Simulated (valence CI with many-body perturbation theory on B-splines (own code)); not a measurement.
## Hyperfine factors and g values of Ts⁷⁵⁺

Computed by configuration interaction combined with many-body perturbation theory (CI+MBPT): six valence electrons over a frozen Dirac-Fock core [Kr], a basis of 7 s, 7 p, 8 d, 6 f, 4 g, 1 h functions for each j, with the one-electron correlation potential Σ1 (screened to all orders), the two-electron term Σ2, the three-electron term Σ3, Breit, model QED; selected single and double excitations, second order for the rest, scaled by the run's own slope (own B-spline code, finite nucleus).

The last digits are not significant, and no measured levels were compared; by estimate large intervals hold to a few tenths of a per cent, small ones and those within an open d or f shell to about a per cent. Among the levels kept, up to 480 cm⁻¹ of a level comes from second order outside the variational space, and about a tenth of that is noise between levels of different J, which matters for small intervals. The list stops below the first excitations out of the core. Only levels of the ground parity were solved; by the run's estimate the other parity begins above the list, which can be wrong where configurations are misplaced. The start configuration was taken from a lighter ion of the sequence.

A/g_I is the dipole constant over the nuclear g factor μ/I (μ in nuclear magnetons, uniformly magnetised nucleus), B/Q the quadrupole constant per barn. Both hold the static response of the core; the bare values leave it out. Large factors of s and p1/2 electrons are usually good to 5 to 10 %; those of open d and f shells near neutrality can be off by tens of per cent, and small factors of p3/2, d and f electrons come from cancelling terms and can be off by a factor of two or in sign, in half-filled shells by more. B is blank for J = 1/2, where it vanishes, and for nearly pure S terms. Energies count from the lowest level. Levels with J = 0 are left out.

Levels are named by their leading jj configuration (3d3/2^4 stands for four electrons in 3d with j = 3/2), which in mixed levels can hold well under half, so a name can repeat and another be missing. Letters in brackets count levels of one name in rising energy.

```
                    Level  E (eV)      g  A/g_I (MHz)  A/g_I bare  B/Q (MHz/b)  B/Q bare
    (4d3/2^4 4d5/2^2) J=4    0.00  1.198        56300       61800       116000    109000
    (4d3/2^4 4d5/2^2) J=2    6.01  1.207        55600       61300       -79000    -74700
(4d3/2^3 4d5/2^3) J=3 [a]  188.02  1.289        30200       36500       -17700    -18100
(4d3/2^3 4d5/2^3) J=4 [a]  188.09  1.184        58000       63000       130000    126000
(4d3/2^3 4d5/2^3) J=1 [a]  191.76  1.180        65600       71400       -35400    -32600
    (4d3/2^3 4d5/2^3) J=5  194.17  1.125        75500       80000        78500     76200
    (4d3/2^3 4d5/2^3) J=6  194.49  1.089        87200       91500      -157000   -152000
(4d3/2^3 4d5/2^3) J=2 [a]  199.50  1.013       107000      110000       -79300    -74500
(4d3/2^3 4d5/2^3) J=3 [b]  200.81  1.068        92600       96700       -15200    -16700
(4d3/2^3 4d5/2^3) J=1 [b]  211.34  1.304        18300       23800        85600     81300
(4d3/2^3 4d5/2^3) J=4 [b]  211.58  1.048        98900      103000      -141000   -137000
(4d3/2^3 4d5/2^3) J=3 [c]  212.16  1.051        98100      102000      -143000   -136000
(4d3/2^3 4d5/2^3) J=2 [b]  212.80  1.113        79100       83500       188000    180000
```

The run behind this took 14 min of wall time on one thread of Intel Xeon at 2.3 GHz. The host was shared, so the time is rough.
